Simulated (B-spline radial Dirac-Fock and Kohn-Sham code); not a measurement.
Electron momentum distribution of Mt⁹⁺: Compton profiles

System: the Mt⁹⁺ ion, configuration [Rn] 5f14 (predicted ground configuration).

These are calculated numbers from a radial B-spline solver; the model is the impulse approximation on Dirac-Fock orbitals of the configuration average with a finite nucleus. pz is in atomic units of momentum; subshell profiles are per electron, for a selection of subshells; open shells are spread over both j values by their weights.

| pz | J total | J 3d3/2 | J 4d3/2 | J 4f7/2 | J 6p3/2 |
| --- | --- | --- | --- | --- | --- |
| 1 | 7.145 | 0.0195 | 0.0450 | 0.0355 | 0.228 |
| 1.2 | 6.869 | 0.0195 | 0.0450 | 0.0355 | 0.197 |
| 1.4 | 6.572 | 0.0195 | 0.0450 | 0.0355 | 0.162 |
| 1.6 | 6.273 | 0.0195 | 0.0450 | 0.0355 | 0.127 |
| 1.8 | 5.991 | 0.0195 | 0.0450 | 0.0355 | 0.0943 |
| 2 | 5.736 | 0.0195 | 0.0450 | 0.0355 | 0.0677 |
| 2.5 | 5.211 | 0.0195 | 0.0449 | 0.0355 | 0.0297 |
| 3 | 4.767 | 0.0195 | 0.0448 | 0.0355 | 0.0202 |
| 4 | 3.842 | 0.0195 | 0.0443 | 0.0355 | 0.0182 |
| 5 | 2.966 | 0.0195 | 0.0429 | 0.0352 | 0.0103 |
| 7 | 1.943 | 0.0194 | 0.0366 | 0.0335 | 0.00246 |
| 10 | 1.308 | 0.0190 | 0.0214 | 0.0269 | 0.00180 |
| 15 | 0.7042 | 0.0168 | 0.00482 | 0.0128 | 0.000296 |
| 20 | 0.4125 | 0.0128 | 0.00205 | 0.00478 | 0.000245 |
| 30 | 0.1722 | 0.00544 | 0.00160 | 0.000580 | 4.13e-05 |
| 40 | 0.08593 | 0.00191 | 0.000689 | 7.96e-05 | 1.93e-05 |
| 60 | 0.02936 | 0.000237 | 9.09e-05 | 2.72e-06 | 1.15e-05 |
| 100 | 0.007614 | 8.47e-06 | 3.18e-06 | < 1e-6 | 1.33e-06 |

Q: What is the peak value J(0), and which subshell contributes most to it?

A: J(0) = 7.767. The 6p3/2 subshell gives the largest part, 14 %.

Mean momentum ⟨p⟩ by subshell (a.u.): 1s1/2 163, 2s1/2 57.5, 2p1/2 73.4, 2p3/2 50.6, 3s1/2 27.1, 3p1/2 32.2, 3p3/2 25.5, 3d3/2 30.5, 3d5/2 28.9, 4s1/2 14.6, 4p1/2 16.5, 4p3/2 13.8, 4d3/2 15.6, 4d5/2 15.0, 4f5/2 16.7, 4f7/2 16.4, 5s1/2 7.79, 5p1/2 8.45, 5p3/2 7.15, 5d3/2 7.50, 5d5/2 7.17, 5f5/2 6.81, 5f7/2 6.64, 6s1/2 3.70, 6p1/2 3.88, 6p3/2 3.21.
